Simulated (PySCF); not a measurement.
Ranking problems on computed properties.

Species are written as SMILES; each is one conformer at its optimised geometry, gas phase, non-relativistic unless stated; the electronic structure was computed with PySCF and density fitting.

Dipoles, sizes and rotational constants follow the conformer. The torsions of the flexible species, by atom-mapped SMILES:
- `[F:1][CH2:2][CH2:3][SiH2:4][C:5]#[C:6][SiH2:7][Cl:8]`: F1–C2–C3–Si4 -60°, C2–C3–Si4–C5 -61°
- `[CH2:1]=[CH:2][Si@@:3]1([Cl:4])[CH2:5][SiH2:6][C@H:7]1[F:8]`: C1–C2–Si3–Cl4 2°
- `[Cl:1][CH:2]([Cl:3])[C@H:4]1[O:5][CH2:6][SiH2:7]1`: Cl1–C2–C4–O5 -165°
- `[F:1][C@@H:2]([Cl:3])[CH2:4][SiH2:5][C:6]#[C:7][SiH3:8]`: F1–C2–C4–Si5 62°, C2–C4–Si5–C6 59°
- `[CH2:1]=[CH:2][Si@@H:3]([Cl:4])/[C:5]([F:6])=[CH:7]\[SiH3:8]`: C1–C2–Si3–Cl4 -1°, C2–Si3–C5–F6 -8°
- `[CH3:1][CH2:2][Si@@H:3]([Cl:4])[C:5]#[C:6][SiH2:7][F:8]`: C1–C2–Si3–Cl4 180°
- `[CH3:1][NH:2][C:3](=[O:4])[Si@@H:5]([NH2:6])[C:7]#[N:8]`: C1–N2–C3–O4 -2°, N2–C3–Si5–N6 -133°, H–N6–Si5–C3 -175°, H–N6–Si5–C3 -32°

The conformers of `F[Si@@]1([SiH3])C=CC[C@@H]1Cl` aren't listed.

Question: Rank by dipole moment, lowest first (CAM-B3LYP/def2-SVPD at GFN2-xTB geometries).
A. `ClC(Cl)[C@H]1OC[SiH2]1`
B. `FCC[SiH2]C#C[SiH2]Cl`
C. `F[C@H](C[SiH2]C#C[SiH3])Cl`
D. `C=C[Si@@]1(Cl)C[SiH2][C@H]1F`
E. `C=C[Si@@H](Cl)/C(F)=C\[SiH3]`

Answer: E (0.97 D), B (1.52 D), D (1.70 D), C (2.46 D), A (3.39 D).

Question: Rank by electronic spatial extent ⟨r²⟩ about the centre of nuclear charge, highest first (CAM-B3LYP/def2-SVPD at GFN2-xTB geometries).
A. `C=C[Si@@]1(Cl)C[SiH2][C@H]1F`
B. `[Si@H](/C(F)=C\[SiH3])(C=C)Cl`
C. `FCC[SiH2]C#C[SiH2]Cl`
D. `CNC(=O)[Si@@H](N)C#N`
E. `ClC(Cl)[C@H]1OC[SiH2]1`
F. `F[C@@H](Cl)C[SiH2]C#C[SiH3]`
G. `C[SiH2]C#C[Si@@](C)(F)Cl`
H. `C(#C[Si@@H](CC)Cl)[SiH2]F`

Answer: C (2715 bohr²), H (2686 bohr²), F (2676 bohr²), G (2648 bohr²), B (1929 bohr²), A (1685 bohr²), E (1419 bohr²), D (1312 bohr²).

Question: Rank by lowest triplet excitation (Tamm–Dancoff), highest first (TDA CAM-B3LYP/def2-SVPD at GFN2-xTB geometries).
A. `C(/[Si@H](Cl)C=C)(F)=C/[SiH3]`
B. `F[Si@@]1([SiH3])C=CC[C@@H]1Cl`
C. `CNC(=O)[Si@@H](N)C#N`
D. `ClC(Cl)[C@H]1OC[SiH2]1`
E. `C[SiH2]C#C[Si@@](C)(F)Cl`

Answer: D (6.26 eV), E (4.68 eV), C (4.42 eV), B (4.28 eV), A (3.85 eV).

Give the two extremes of that set in kJ/mol.

`C=C[Si@@H](Cl)/C(F)=C\[SiH3]`: 371 kJ/mol; `ClC(Cl)[C@H]1OC[SiH2]1`: 604 kJ/mol.

Question: Rank by HOMO energy, highest first (CAM-B3LYP/def2-SVPD at GFN2-xTB geometries).
A. `F[Si@@]1([SiH3])C=CC[C@@H]1Cl`
B. `ClC(Cl)[C@H]1OC[SiH2]1`
C. `C([C@@H](F)Cl)[SiH2]C#C[SiH3]`
D. `CNC(=O)[Si@@H](N)C#N`
E. `F[Si@](C)(C#C[SiH2]C)Cl`

Answer: D (-8.85 eV), A (-9.16 eV), B (-9.26 eV), C (-9.57 eV), E (-9.70 eV).

By how much do the two ends of that ranking differ?

By 0.85 eV, between `CNC(=O)[Si@@H](N)C#N` and `C[SiH2]C#C[Si@@](C)(F)Cl`.

Question: Rank by static isotropic polarisability, highest first (CAM-B3LYP/def2-SVPD at GFN2-xTB geometries).
A. `C[SiH2]C#C[Si@@](C)(F)Cl`
B. `F[Si@@]1([SiH3])C=CC[C@@H]1Cl`
C. `CNC(=O)[Si@@H](N)C#N`
D. `ClC(Cl)[C@H]1OC[SiH2]1`

Answer: A (112.0 au), B (109.1 au), D (91.7 au), C (83.3 au).

By how much do the two ends of that ranking differ?

By 28.7 au, between `C[SiH2]C#C[Si@@](C)(F)Cl` and `CNC(=O)[Si@@H](N)C#N`.

Question: Rank by lowest singlet excitation, lowest first (TDDFT CAM-B3LYP/def2-SVPD at GFN2-xTB geometries).
A. `F[Si@@]1([SiH3])C=CC[C@@H]1Cl`
B. `CC[Si@@H](Cl)C#C[SiH2]F`
C. `ClC(Cl)[C@H]1OC[SiH2]1`
D. `C[SiH2]C#C[Si@@](C)(F)Cl`

Answer: B (5.37 eV), D (5.62 eV), A (6.05 eV), C (6.53 eV).

By how much do the two ends of that ranking differ?

By 1.16 eV, between `ClC(Cl)[C@H]1OC[SiH2]1` and `CC[Si@@H](Cl)C#C[SiH2]F`.

Run times: 9 timed runs behind this (TDDFT CAM-B3LYP/def2-SVPD; inputs of 13 to 16 atoms) took 92 s to 2.2 min of wall time each (median 2 min), on one thread of Arm Neoverse N1. The hosts were shared, so the times are rough.
